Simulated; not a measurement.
Reactions of BGeH5O3, SMILES `OB(O)[O][GeH3]`.

Program: an electronic-structure code. Geometries: PBE0-D4/def2-TZVP. ΔE: electronic, gas phase. CBS: MP2 limit from def2 TZ/QZ plus the TZ coupled-cluster correction, frozen cores. This one scheme is used for every species, atoms too. DFT in def2-TZVPP. Open shells (•) are unrestricted, without spin–orbit coupling. Spin–orbit coupling would lower the free atoms: a little for B, O; clearly for Ge. def2 core potentials past Kr. For Ge, Te outer-core shells are correlated without core-valence functions, so the limit isn't a true one: a few kJ/mol of doubt a bond, and 10 to 20 or more in all where bonds break to atoms. Scalar relativity is left out up to krypton. One conformer a species, not always the lowest.

```csv
reaction,ωB97X-V (eV),HF/CBS(def2) (eV),CCSD(T)/CBS(def2) (eV)
`OB(O)[O][GeH3]` + `C=O` → `O=CB(O)O` + `[OH][GeH3]`,1.27,1.49,1.29
`OB(O)[O][GeH3]` → B• + Ge• + 5 H• + 3 O•,40.07,28.92,40.14
`OB(O)[O][GeH3]` → `OB(O)O` + `[GeH2]`,2.13,1.90,2.04
`OB(O)[O][GeH3]` + `C[SiH2][TeH]` → `C[SiH2][Te]B(O)O` + `[OH][GeH3]`,1.01,1.27,0.95
`OB(O)[O][GeH3]` + CH₃OH → `C[O][GeH3]` + `OB(O)O`,0.07,0.10,0.07
`OB(O)[O][GeH3]` + `C=CCO` → `C=CCOB(O)O` + `[OH][GeH3]`,0.13,0.14,0.13
`OB(O)[O][GeH3]` + `NB(O)F` → `NB(F)[O][GeH3]` + `OB(O)O`,-0.09,-0.10,-0.08
```

Largest T1 diagnostic: 0.015, for `C=O`.

Wall-clock times of runs on species here (3 to 14 atoms): PBE0-D4/def2-TZVPP single point (14 runs), 0.35 to 3.3 s each on 2 to 4 threads, plus one NVIDIA H100 GPU for 2 of the runs; PBE0-D4/def2-TZVP vibrational analysis (10 runs), 3 s to 2.1 min each on 2 to 4 threads. They ran on various AMD EPYC, Arm Neoverse and Intel Xeon processors (where recorded). Some hosts and some GPUs were shared, and the program was a development build.
